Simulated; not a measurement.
`CC[SiH](F)[SiH3]` + `[Cl][InH][Cl]` → `C[CH2][In]([Cl])[Cl]` + `F[SiH2][SiH3]`  (formal exchange of groups at a C–Si bond)

Gas-phase electronic energies from the program, PBE0-D4/def2-TZVP geometries. CCSD(T)/CBS adds triple-zeta CCSD(T) − MP2 to the extrapolated MP2 energy (def2 sets, frozen cores). DFT in def2-TZVPP. B3LYP here is the variant with VWN-RPA as its local correlation; programs differ in this. def2 core potentials past Kr. For In outer-core shells are correlated without core-valence functions, which leaves a few kJ/mol of doubt a bond. Each species was taken in one conformer, which may not be the lowest.

```tsv
level	ΔE (kcal/mol)	difference from CCSD(T)/CBS
PBE-D4	3.7	1.3
r2SCAN-D4	4.4	2.0
PBE0-D4	4.6	2.2
r2SCAN0-D4	5.0	2.6
B2PLYP	2.6	0.2
PBE	3.3	0.9
BLYP	1.8	-0.6
B3LYP	2.9	0.5
BHLYP	4.1	1.7
CAM-B3LYP	4.3	1.9
RPA@PBE/def2-TZVPP	2.2	-0.2
MP2/def2-SVP	3.2	0.8
CCSD/def2-SVP	3.6	1.2
HF/def2-TZVPP	4.7	2.3
SCS-MP2/def2-TZVPP	1.7	-0.7
HF/CBS(def2)	4.6	2.2
CCSD(T)/CBS	2.4	0
```

Largest T1 diagnostic among the species: 0.013.

From PBE to PBE0 (25 % exact exchange), in def2-TZVPP and without D4, ΔE moves by +0.9 kcal/mol. In def2-TZVPP, CCSD(T) changes the Hartree–Fock value by −1.9 kcal/mol (the triples alone add −0.3 kcal/mol) and MP2 changes it by −3.2 kcal/mol. At CCSD(T), def2-SVP lies +1.0 kcal/mol from the extrapolated value and def2-TZVPP +0.4 kcal/mol.

CCSD(T)/CBS has its own doubt, a few kJ/mol and more with outer-core shells, so smaller differences from it don't rank the levels.

Wall times of runs on species here (4 to 14 atoms): PBE-D4/def2-TZVPP single point (4 runs), 1.4 to 8 s each on 2 to 4 threads; PBE0-D4/def2-TZVP vibrational analysis (4 runs), 38 s to 4.4 min each on 2 to 4 threads, plus one NVIDIA H100 GPU for one of the runs. They ran on AMD EPYC 7R13 or Intel Xeon Platinum 8175M (where recorded). Some hosts and some GPUs were shared, so the times are rough. The program was a development build.
